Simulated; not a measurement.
Reactions of `C[SiH]1C=N1`.

Isolated molecules relaxed with PBE0-D4/def2-TZVP; ΔE leaves out vibrations. CCSD(T)/CBS is the MP2 limit (def2-TZVPP, def2-QZVPP) plus CCSD(T) − MP2 in def2-TZVPP, frozen cores. Double bonds are as drawn, so ΔE can hold a change between cis and trans. DFT in def2-TZVPP. For Br outer-core shells are correlated without core-valence functions, which leaves a few kJ/mol of doubt a bond. Scalar relativity is left out up to krypton. Each species was taken in one conformer, which may not be the lowest.

| reaction | CCSD(T)/CBS(def2) (kJ/mol) |
| --- | --- |
| `C[SiH]1C=N1` + `O/C=C/[SiH3]` → `[SiH3][SiH]1C=N1` + `C/C=C/O` | ? |
| `C[SiH]1C=N1` + `NBO[SiH2]F` → `N[SiH]1C=N1` + `CBO[SiH2]F` | 61 |
| `C[SiH]1C=N1` → `C=C1N[SiH2]1` | 50 |
| `C[SiH]1C=N1` → `NC1=C[SiH2]1` | ? |
| `C[SiH]1C=N1` + `N=C(Br)C=O` → `Br[SiH]1C=N1` + `CC(=N)C=O` | -102 |
| `C[SiH]1C=N1` + `BB(F)OC` → `CO[SiH]1C=N1` + `BB(C)F` | 48 |
| `C[SiH]1C=N1` + `OCC#CF` → `O[SiH]1C=N1` + `CCC#CF` | -151 |

Task: Fill in the missing values. (Estimate.)

Result: The calculation gave: `C[SiH]1C=N1` + `O/C=C/[SiH3]` → `[SiH3][SiH]1C=N1` + `C/C=C/O`: +46.7 kJ/mol; `C[SiH]1C=N1` → `NC1=C[SiH2]1`: +58.0 kJ/mol.

Largest T1 diagnostic: 0.017, for `[SiH3][SiH]1C=N1`.

Wall times of runs on species here (6 to 11 atoms): PBE0-D4/def2-TZVPP single point (18 runs), 1.2 to 3.8 s each; PBE0-D4/def2-TZVP vibrational analysis (15 runs), 55 s to 3.1 min each. They ran on 2 to 4 threads of various AMD EPYC, Arm Neoverse and Intel Xeon processors. The hosts were shared with other jobs. The program was a development build.
